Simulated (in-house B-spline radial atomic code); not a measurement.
Whole-atom quantities along the 57-electron series, configuration 1s2 2s2 2p6 3s2 3p6 3d10 4s2 4p6 4d10 4f5/2(6) 4f7/2(5). Breit and QED terms are first order and not part of the total energy; the density at the nucleus is averaged over the nuclear charge. Computed with a radial B-spline atomic code at the basis-set limit: Dirac-Hartree-Fock, jj configuration that fills j = l - 1/2 first, finite nuclei.

For ions that NIST doesn't list, the configuration is carried over from the isoelectronic series.

```tsv
ion	Z	E/Z² (Eh)	Σ<r²> (bohr²)	n(0)/Z³ (bohr⁻³)	Lamb diamagnetic shielding (ppm)	repulsion over attraction	Breit energy (eV)	vacuum polarisation (eV)
Cn55+	112	-3.6133	2.2311	20.532	19084.9	0.080721	2055.79	-786.68
Fl57+	114	?	?	?	?	?	?	?
Mc58+	115	?	?	?	?	?	?	?
Lv59+	116	-3.7009	2.0064	26.321	20706.5	0.075913	2368.89	-1032.56
Ts60+	117	-3.7239	1.9551	28.086	21148.4	0.074707	2454.49	-1106.71
Og61+	118	-3.7474	1.9057	29.992	21606.7	0.0735	2543.32	-1186.78
```

Fill in the row of Fl57+.

E/Z² (Eh): -3.6563; Σ<r²> (bohr²): 2.1146; n(0)/Z³ (bohr⁻³): 23.191; Lamb diamagnetic shielding (ppm): 19868.3; repulsion over attraction: 0.078319; Breit energy (eV): 2206.78; vacuum polarisation (eV): -900.32.

Fill in the row of Mc58+.

E/Z² (Eh): -3.6784; Σ<r²> (bohr²): 2.0595; n(0)/Z³ (bohr⁻³): 24.736; Lamb diamagnetic shielding (ppm): 20280.9; repulsion over attraction: 0.077113; Breit energy (eV): 2286.43; vacuum polarisation (eV): -964.22.

With what power of Z does the column «Σ<r²> (bohr²)» change over this range?

A fit of the logarithm of its size against log Z from Z = 112 to 118 has slope -3.02. Unscreened non-relativistic hydrogenic orbitals would give -2.

Cost: 6 timed runs behind this took 0.49 to 0.81 s of wall time each (median 0.79 s), on one thread (processor not recorded).
